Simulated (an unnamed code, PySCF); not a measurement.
Reaction 2 R1 → P1, each structure at its B3LYP-D3(BJ)/def2-TZVP stationary point, reached from a drawn start (curvature not checked).
R1: H2 (SMILES [H][H]), charge 0, multiplicity 1.
P1, H4 (SMILES [H][H].[H][H]) (charge 0, multiplicity 1):
```xyz
4

H     -0.3719    -1.9054     0.0000
H      0.3719    -1.9054     0.0000
H     -0.3719     1.9054     0.0000
H      0.3719     1.9054     0.0000
```

P less R. No zero-point or thermal terms. One arrangement of each flexible species, with no search for the lowest. No counterpoise correction.

Run with the unnamed code (Gaussian basis) for Hartree–Fock, density functionals and correlated methods; PySCF for the D3/D4 terms. All values are computed, each at the level named.

PBE/def2-TZVPPD gives -2.4 meV for the reaction energy.

Predict the shift from PBE, with its sign, for: PBE-D3(BJ)/def2-TZVPPD, r2SCAN/def2-TZVPPD, B3LYP/def2-TZVPPD, wB97M-V/def2-TZVPPD, B2PLYP/def2-TZVPPD, MP2/aug-cc-pVQZ, CCSD(T)/aug-cc-pVQZ.

PBE-D3(BJ)/def2-TZVPPD -2.1; r2SCAN/def2-TZVPPD 6.0; B3LYP/def2-TZVPPD 5.5; wB97M-V/def2-TZVPPD 0.9; B2PLYP/def2-TZVPPD 4.0; MP2/aug-cc-pVQZ 1.4; CCSD(T)/aug-cc-pVQZ 1.0 meV. 6 of 7 lie above PBE; the widest gap is to r2SCAN/def2-TZVPPD.

The unnamed code is a first-principles code.
